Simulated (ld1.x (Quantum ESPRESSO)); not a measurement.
# Transferability test, TM potential for Ac (Z = 89)

* Element: Ac (Z = 89)
* Generator: ld1.x (Quantum ESPRESSO) 7.5
* Type: norm-conserving Troullier–Martins (Kleinman–Bylander form)
* Functional: LDA (PZ)
* Relativity: fully relativistic
* Frozen core: [Rn]
* Valence charge: 3
* Reference configuration: 6d2 7s1 7p0
* Partial waves: 7s (bound): rc 2.85 bohr; 7p (bound, empty): rc 4.05 bohr; 6d (bound): rc 3.85 bohr; 5f channel at -0.15 Ry: rc 3.55 bohr
* Local potential: all-electron potential smoothed inside 3.25 bohr (lloc = -1)
* Core correction: Bessel-smoothed model core, default radius (core density twice the valence density)

Open shells are filled in proportion to 2j + 1 (rel_dist='average').

Energies are relative to the spin-unpolarised reference configuration 6d2 7s1 7p0; without spin polarisation the order of configurations can differ from experiment. Not all tests gave a result: 2 of 7 tests not solved or not reliable. Left out of the table: 6d0 7s2 7p1 (solver errors, printed error -844 meV); 6d1 7s0 7p1 (solver errors, printed error -749 meV). The frozen-core shift is the all-electron ΔE with the core orbitals held at their reference shape minus the fully relaxed ΔE.

| valence configuration | charge | ΔE all-electron (eV) | error AE − PS (meV) | frozen-core shift (meV) |
| --- | --- | --- | --- | --- |
| 6d1 7s2 7p0 | 0 | -1.774 | -17 | +7.9 |
| 6d1 7s1 7p0 | +1 | 4.681 | -51 | +34 |
| 6d1 7s0 7p0 | +2 | 16.194 | -129 | +137 |

Task: What are ΔE and the potential's error for 6d2 7s0 7p0?

Result: ΔE = 6.053 eV all-electron; the error (AE − PS) is -8.5 meV.

Task: What are ΔE and the potential's error for 6d0 7s2 7p0?

Result: ΔE = 3.494 eV all-electron; the error (AE − PS) is -194 meV.

Note: ghost states, extra bound levels that the all-electron valence spectrum of the same l lacks: s at -11.6 eV, p3/2 at -1.63 eV. A true bound ghost makes a file unfit for plane-wave use.

Time and hardware: the calculation behind this needed 3.1 s (wall time) on one thread (processor not recorded).
